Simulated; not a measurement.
All-electron atom: Cr IV in [Ar] 3d3.

Calculated with a radial shooting solver on a logarithmic mesh with Libxc functionals: scalar-relativistic Kohn-Sham, BLYP, spin-polarised, spherical densities, finite nucleus; open shells are filled with parallel spins first; Fermi nuclear charge, rms radius 3.6452 fm.

Energy parts (eV):
| part | energy |
|---|---|
| total | -28542.840 |
| kinetic | 28835.528 |
| electron-nucleus | -67288.720 |
| Hartree | 11214.708 |
| exchange-correlation | -1304.356 |

Orbitals (lengths in bohr, moments of r in powers of bohr; <r^-3> diverges for s and p1/2; r(max) is where P^2 peaks):
1s up: occ. 1; eigenvalue (eV) -5922.353; <r> 0.06355; <1/r> 23.88; r(max) 0.04160
1s down: occ. 1; eigenvalue (eV) -5922.363; <r> 0.06355; <1/r> 23.88; r(max) 0.04160
2s up: occ. 1; eigenvalue (eV) -707.9344; <r> 0.2934; <1/r> 5.046; r(max) 0.2436
2s down: occ. 1; eigenvalue (eV) -706.6115; <r> 0.2930; <1/r> 5.053; r(max) 0.2434
2p up: occ. 3; eigenvalue (eV) -601.4742; <r> 0.2601; <1/r> 4.949; r(max) 0.1977; <r^-3> 361.6
2p down: occ. 3; eigenvalue (eV) -600.4575; <r> 0.2597; <1/r> 4.955; r(max) 0.1975; <r^-3> 362.6
3s up: occ. 1; eigenvalue (eV) -113.8111; <r> 0.8870; <1/r> 1.593; r(max) 0.7718
3s down: occ. 1; eigenvalue (eV) -110.3554; <r> 0.8899; <1/r> 1.586; r(max) 0.7726
3p up: occ. 3; eigenvalue (eV) -84.8898; <r> 0.9365; <1/r> 1.465; r(max) 0.7893; <r^-3> 45.52
3p down: occ. 3; eigenvalue (eV) -81.5267; <r> 0.9420; <1/r> 1.457; r(max) 0.7906; <r^-3> 44.93
3d up: occ. 3; eigenvalue (eV) -40.2971; <r> 1.099; <1/r> 1.171; r(max) 0.7876; <r^-3> 4.002
3d down: occ. 0; eigenvalue (eV) -37.2151; <r> 1.133; <1/r> 1.147; r(max) 0.7951; <r^-3> 3.859

The highest occupied level is 3d up at -40.297 eV. Spin moment in Bohr magnetons: 3. The electron density at the nucleus is 1.152e+04 e/bohr^3 (large components only).

Time and hardware: the run behind this took 0.16 s of wall time on one thread (processor not recorded).
